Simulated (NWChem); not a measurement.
# CH₇InO; SMILES of its parts CO.[InH3]

```xyz
10

In    -0.0195    -0.7701     0.0044
H     -0.7730    -0.9652    -1.5471
H      1.6579    -1.1840     0.2296
H     -1.0240    -0.5738     1.4171
C     -0.4583     2.5629     0.0580
O      0.5066     1.5567    -0.1879
H     -0.7549     2.6013     1.1193
H     -1.3436     2.3159    -0.5423
H     -0.0867     3.5504    -0.2592
H      1.3234     1.7539     0.2850
```
Atoms are numbered in this order, from 1.

Level: PBE0/def2-SVP with def2 effective core potentials on In (NWChem), optimised geometry, unscaled harmonic frequencies. def2 effective core potentials on In; no spin-orbit coupling.

| frequency (cm⁻¹) | IR intensity (km/mol) |
|---|---|
| 35 | 0.5 |
| 94 | 4.1 |
| 126 | 1.3 |
| 237 | 22.5 |
| 340 | 23.9 |
| 373 | 29.7 |
| 459 | 92.5 |
| 611 | 167.5 |
| 617 | 180.9 |
| 642 | 255.0 |
| 1085 | 31.7 |
| 1105 | 111.9 |
| 1178 | 0.5 |
| 1352 | 22.4 |
| 1467 | 4.9 |
| 1475 | 10.6 |
| 1484 | 7.8 |
| 1743 | 341.4 |
| 1755 | 240.4 |
| 1776 | 119.6 |
| 3049 | 37.4 |
| 3141 | 20.3 |
| 3186 | 5.2 |
| 3879 | 92.2 |

```yaml
zero_point_energy: 44.6 kcal/mol
thermal correction to the enthalpy at 298.15 K (with zero-point energy): 49.7 kcal/mol
heat capacity Cv: 22.3 cal/(mol K)
entropy at 298.15 K and 1 atm (symmetry number 1): 84.7 cal/(mol K)
```

Rigid rotor and harmonic oscillator; modes under 100 cm⁻¹ make the entropy uncertain.
